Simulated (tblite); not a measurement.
Compound: C8H9F3.
Z-matrix (Å and degrees, GFN2-xTB geometry), rows numbered from 1:
```
F 
C   1  1.3309
F   2  1.3264  1  110.60
C   2  1.3275  1  122.95  3   179.90
F   4  1.3482  2  118.18  1  -179.93
C   4  1.4860  2  125.80  1     0.73
C   6  1.5478  4  114.66  2  -130.51
C   7  1.5330  6   90.34  4  -119.97
C   8  1.5366  7  114.77  6   -86.74
C   9  1.5399  8   90.11  7    91.99
C  10  1.5325  9   89.90  8    -1.97
H   6  1.0900  4  108.67  2    -0.62
H   7  1.0877  6  114.89  4   121.19
H   7  1.0880  6  112.65  4    -4.67
H   8  1.0859  7  116.78  6   130.92
H   9  1.0881  8  114.37  7   -25.74
H   9  1.0875  8  113.80  7  -151.68
H  10  1.0885  9  115.75  8  -120.01
H  10  1.0877  9  113.39  8   113.25
H  11  1.0863  6  116.06  4    -8.12
```

All values are computed: GFN2-xTB (tblite) harmonic vibrations without scaling, gas phase. This tight-binding method is rough: wavenumbers can miss measured ones by several per cent, in bad cases by 10 to 20. One conformer, not necessarily the lowest.

Harmonic wavenumbers (cm⁻¹): 32.9, 46.3, 100.5, 141.1, 201.8, 212.9, 304.4, 315.6, 380.2, 433.7, 464.5, 524.4, 557.2, 678.0, 750.3, 788.3, 816.3, 893.2, 910.1, 926.9, 977.5, 984.8, 1039.5, 1049.5, 1062.2, 1079.5, 1089.4, 1114.7, 1151.6, 1171.1, 1177.9, 1189.6, 1197.6, 1203.1, 1238.9, 1243.2, 1246.3, 1261.5, 1269.1, 1285.4, 1316.4, 1460.2, 1469.7, 1484.3, 1773.7, 2987.6, 2997.3, 3009.1, 3011.1, 3012.5, 3017.1, 3019.3, 3022.9, 3028.6.

A = 2454, B = 616.5, C = 559.2 MHz; mass 162.066 u (most abundant isotopes); point group C1, symmetry number 1.

Problem. What is the zero-point energy?

Solution. ½Σν̃ = 33560 cm⁻¹ = 95.95 kcal/mol.

Problem. Entropy at 400 K, 1 bar (ideal gas, RRHO, classical rotation)?

Solution. Translation 42.64, rotation 31.20, vibration 40.84: S = 114.7 cal/(mol K).

Problem. And Cp and H(400 K) − H(0)?

Solution. Cp = 50.85 cal/(mol K), of which vibrations give 42.90 (their classical limit is 54 R = 107.3); H(400 K) − H(0) = 11.51 kcal/mol without the zero-point energy, 8.33 from vibrations.

Problem. Blend soft modes into free rotors: weight 1/[1 + (100 cm⁻¹/ν̃)⁴] for the oscillator and the rest for a rotor with moment μB/(μ + B), μ = h/(8π²ν), B = 10⁻⁴⁴ kg m². What vibrational entropy results?

Solution. 36.76 cal/(mol K) in place of 40.84, which changes −T·S at 400 K by +1.63 kcal/mol.

Problem. How do the functions run with temperature in this model?

Solution. 
| T (K) | S (cal/(mol K)) | Cp (cal/(mol K)) | H − H(0) (kcal/mol) | G − H(0) (kcal/mol) | ln q(vib) |
| --- | --- | --- | --- | --- | --- |
| 150 | 81.0 | 23.2 | 2.38 | -9.78 | 3.58 |
| 250 | 95.2 | 33.4 | 5.18 | -18.61 | 6.18 |
| 298.15 | 101.5 | 39.0 | 6.93 | -23.35 | 7.42 |
| 600 | 139.0 | 68.9 | 23.62 | -59.77 | 15.35 |
| 900 | 170.3 | 85.1 | 46.96 | -106.31 | 23.04 |

q(vib) and H(0) count from the zero-point level.

Problem. Which modes carry the vibrational entropy at 400 K?

Solution. 32.9 cm⁻¹: 6.23; 46.3 cm⁻¹: 5.55; 100.5 cm⁻¹: 4.02; 141.1 cm⁻¹: 3.36; 201.8 cm⁻¹: 2.67; 212.9 cm⁻¹: 2.57 cal/(mol K); the other 48 give 16.45 together.

Problem. What must be added to the electronic energy to get the Gibbs energy at 400 K and 1 bar?

Solution. ZPE + [H(400 K) − H(0)] − T·S = 95.95 + 11.51 − 45.87 = 61.59 kcal/mol.

Hindered rotation and anharmonicity are outside this model. Other conformers, if any are populated, would add a mixing term that is left out. The structure is chiral; the term R ln 2 for an equal mix with its mirror image is left out.

The GFN2-xTB harmonic vibrations run behind this (20 atoms in its input) took 1.2 s (wall time) on 2 threads of Intel Xeon. The host was shared with other jobs, which can slow a run.
